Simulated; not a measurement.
Consider the redistribution: `[OH][GaH][F]` + `CC(C)[NH][Hf]([F])([Cl])[Cl]` → `CC(C)[NH][GaH][F]` + `[OH][Hf]([F])([Cl])[Cl]`.

Computed with an electronic-structure code on PBE0-D4/def2-TZVP structures; ΔE is electronic, products minus reactants. CCSD(T)/CBS is the MP2 limit (def2-TZVPP, def2-QZVPP) plus CCSD(T) − MP2 in def2-TZVPP, frozen cores. Functionals use def2-TZVPP. Elements past krypton have def2 core potentials. For Ga, Hf outer-core shells are correlated without core-valence functions, which leaves a few kJ/mol of doubt a bond. Scalar relativity is left out up to krypton. One conformer a species, not always the lowest.

**Question.** Is it downhill or uphill in electronic energy at CCSD(T)/CBS, and by how much? (Estimate.)

**Answer.** The calculation gave: Downhill: ΔE = -48.5 kJ/mol.

**Question.** What do these levels give: PBE-D4, PBE0-D4, ωB97X-V, ωB97M-V, B2PLYP, r2SCAN, PBE0, MP2/def2-TZVPP, SCS-MP2/def2-TZVPP, HF/CBS(def2), MP2/CBS(def2), CCSD/CBS(def2)? (Estimate.)

**Answer.** Computed: PBE-D4 -46.1, PBE0-D4 -48.0, ωB97X-V -49.5, ωB97M-V -49.3, B2PLYP -48.0, r2SCAN -48.3, PBE0 -49.9, MP2/def2-TZVPP -40.4, SCS-MP2/def2-TZVPP -42.0, HF/CBS(def2) -54.8, MP2/CBS(def2) -46.7, CCSD/CBS(def2) -51.3 kJ/mol.

Largest T1 diagnostic among the species: 0.015.

In def2-TZVPP, CCSD(T) changes the Hartree–Fock value by +13.0 kJ/mol (the triples alone add +2.7 kJ/mol) and MP2 changes it by +14.9 kJ/mol.

Wall-clock times of runs on species here (5 to 16 atoms): PBE-D4/def2-TZVPP single point (4 runs), 2 to 8.5 s each on 2 threads, plus one NVIDIA H100 GPU for 2 of the runs; PBE0-D4/def2-TZVP vibrational analysis (3 runs), 46 s to 2.4 min each on 2 threads, plus one NVIDIA H100 GPU for one of the runs. The processor was AMD EPYC 7R13 (where recorded). Some hosts and some GPUs were shared, so the times are rough. The program was a development build.
